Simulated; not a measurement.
Reaction (hydrogenolysis of a C–C bond): `O=C(O)C[SiH3]` + H₂ → `O=CO` + `C[SiH3]`

Isolated molecules relaxed with PBE0-D4/def2-TZVP; ΔE leaves out vibrations. CCSD(T)/CBS adds triple-zeta CCSD(T) − MP2 to the extrapolated MP2 energy (def2 sets, frozen cores). This one scheme is used for every species. DFT in def2-TZVPP. One conformer a species, not always the lowest.

`O=C(O)C[SiH3]`:

Cartesian coordinates in Å:
```
O -0.533 0.195 1.742
C -0.653 0.752 0.682
O -1.366 1.882 0.542
C -0.046 0.289 -0.605
Si 0.943 -1.302 -0.381
H -1.715 2.100 1.418
H 0.586 1.089 -1.004
H -0.843 0.155 -1.343
H 1.498 -1.674 -1.710
H 2.065 -1.089 0.564
H 0.065 -2.398 0.095
```

H₂:

Z-matrix (Å, degrees):
```
H
H 1 0.746
```

`O=CO`:

Cartesian coordinates in Å:
```
O -0.750 1.105 -0.008
C 0.161 0.351 0.158
O 0.163 -0.939 -0.184
H 1.126 0.616 0.614
H -0.700 -1.133 -0.580
```

`C[SiH3]`:

Z-matrix (Å, degrees):
```
C
Si 1 1.871
H 1 1.092 2 110.8
H 1 1.092 2 110.8 3 -120.0
H 1 1.092 2 110.8 3 120.0
H 2 1.488 1 110.7 3 -179.9
H 2 1.488 1 110.7 3 -59.9
H 2 1.488 1 110.7 3 60.1
```

```json
{"level": "r2SCAN", "ΔE (kJ/mol)": "-38.5"}
{"level": "HF/def2-TZVPP", "ΔE (kJ/mol)": "-57.0"}
{"level": "MP2/def2-TZVPP", "ΔE (kJ/mol)": "-36.3"}
{"level": "SCS-MP2/def2-TZVPP", "ΔE (kJ/mol)": "-41.0"}
{"level": "CCSD/def2-TZVPP", "ΔE (kJ/mol)": "-43.3"}
{"level": "CCSD(T)/def2-TZVPP", "ΔE (kJ/mol)": "-39.2"}
{"level": "HF/def2-QZVPP", "ΔE (kJ/mol)": "-57.1"}
{"level": "SCS-MP2/def2-QZVPP", "ΔE (kJ/mol)": "-40.2"}
```

Q: What does CCSD(T)/CBS give? (Best estimate.)

A: The calculation gave: -37.3 kJ/mol. The listed levels differ from it by -1.2, -19.7, 1.0, -3.7, -6.0, -1.9, -19.8, -2.9 kJ/mol.

Largest T1 diagnostic among the species: 0.016.

The D4 term adds +10.5 kJ/mol with B3LYP and +5.8 kJ/mol with PBE0; it sums over pairs of atoms, weighted by their polarisabilities, and B3LYP, whose exchange is more repulsive, gets the larger term. In def2-TZVPP, CCSD(T) changes the Hartree–Fock value by +17.8 kJ/mol (the triples alone add +4.1 kJ/mol) and MP2 changes it by +20.7 kJ/mol.

B3LYP here is the variant with VWN-RPA as its local correlation; programs differ in this.

CCSD(T)/CBS has its own doubt, a few kJ/mol and more with outer-core shells, so smaller differences from it don't rank the levels.

Wall times of runs on species here (2 to 11 atoms): PBE0-D4/def2-TZVPP single point (4 runs), 0.05 to 1.9 s each on 2 to 4 threads; PBE0-D4/def2-TZVP relaxation (4 runs), 0.15 to 16 s each on 2 to 4 threads; CCSD(T)/def2-TZVPP single point (4 runs), 0.1 to 80 s each on 2 to 4 threads; MP2/def2-QZVPP single point, 17 s on 4 threads; PBE0-D4/def2-TZVP vibrational analysis (3 runs), 0.15 to 51 s each on 2 to 4 threads; CCSD(T)/def2-QZVPP single point (2 runs), 0.15 s to 8 min each on 2 threads. They ran on various AMD EPYC, Arm Neoverse and Intel Xeon processors (where recorded). Some hosts were shared with other jobs. The program was a development build.
